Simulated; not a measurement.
The numbers below are computed, except where a source is named.
U35+, 57 electrons, occupied as [Kr] 4d10 4f11 (the NIST ground configuration). Code: a radial shooting solver on a logarithmic mesh with Libxc functionals. Model: non-relativistic Kohn-Sham, LDA (Slater exchange, Perdew-Wang correlation), spin-unpolarised, spherical densities, point nucleus; relativity is left out, which matters for an element this heavy.

Radial electron density D(r) = 4 pi r^2 rho(r):

| r (bohr) | D(r) (e/bohr) |
|---|---|
| 0.000547 | 1.906 |
| 0.0006953 | 2.997 |
| 0.000891 | 4.748 |
| 0.001133 | 7.340 |
| 0.00144 | 11.21 |
| 0.001831 | 16.86 |
| 0.002346 | 25.19 |
| 0.002982 | 36.22 |
| 0.003791 | 50.48 |
| 0.004819 | 67.62 |
| 0.006176 | 86.84 |
| 0.007851 | 104.0 |
| 0.009981 | 115.8 |
| 0.01269 | 119.2 |
| 0.01626 | 114.8 |
| 0.02067 | 110.4 |
| 0.02628 | 116.6 |
| 0.0334 | 138.1 |
| 0.0428 | 163.6 |
| 0.05441 | 169.3 |
| 0.06917 | 153.6 |
| 0.08794 | 145.0 |
| 0.1127 | 159.1 |
| 0.1433 | 157.5 |
| 0.1821 | 121.0 |
| 0.2315 | 100.0 |
| 0.2967 | 109.5 |
| 0.3771 | 90.75 |
| 0.4794 | 42.32 |
| 0.6095 | 9.974 |
| 0.781 | 0.9738 |
| 0.9929 | 0.03951 |

D(r) has 4 maxima, at r = 0.0123, 0.0506, 0.127, 0.304 bohr, and minima at 0.0210, 0.0845, 0.230 bohr, inside which lie 1.91, 11.45, 31.15 electrons.

The calculation behind this needed 0.09 s of wall time on one thread (processor not recorded).
